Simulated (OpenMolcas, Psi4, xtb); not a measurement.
# A ladder of methods for CH6AlNO (SMILES [CH3][Al]([NH2])[OH])

The species is CH6AlNO (10 atoms), meant as a singlet with charge 0. As SMILES, `[CH3][Al]([NH2])[OH]`. The shape is that of a PBE0-D4/def2-TZVP optimisation. This is one conformer, not always the lowest.

```xyz
10

C    -1.2563    1.0594   -0.0799
Al    0.3601   -0.0118   -0.1539
N     0.4975   -1.5534    0.7068
O     1.6658    0.5715   -1.0744
H    -1.6278    1.2769   -1.0853
H    -1.0647    2.0236    0.3999
H    -2.0580    0.5656    0.4747
H    -0.2398   -1.9508    1.2658
H     1.3013   -2.1590    0.7195
H     2.5049    0.1267   -1.1701
```

Each level gives the dipole moment (D). The values are calculated.

```tsv
level	kind	program	value (D)	CPU time
GFN0-xTB	semi-empirical	xtb	1.67	–
HF/6-31G* (spherical functions)	Hartree–Fock	OpenMolcas	2.17	–
SVWN5/6-31G* (spherical functions)	LDA	OpenMolcas	2.09	–
revPBE/6-31G* (spherical functions)	GGA	OpenMolcas	2.00	–
r2SCAN/6-31G* (spherical functions)	meta-GGA	OpenMolcas	2.09	–
B3LYP/6-31G* (Cartesian functions)	global hybrid	OpenMolcas	2.06	–
CAM-B3LYP/6-31G* (spherical functions)	range-separated hybrid	Psi4	2.08	13 s
```

The values span 1.67 to 2.17 D. Magnitudes only. CPU times are rough (shared hosts).

Hardware for the timed runs behind this: one thread of Intel Xeon 6975P-C (Granite Rapids) or Intel Xeon Platinum 8259CL (Skylake/Cascade Lake). The machines were shared with other jobs.
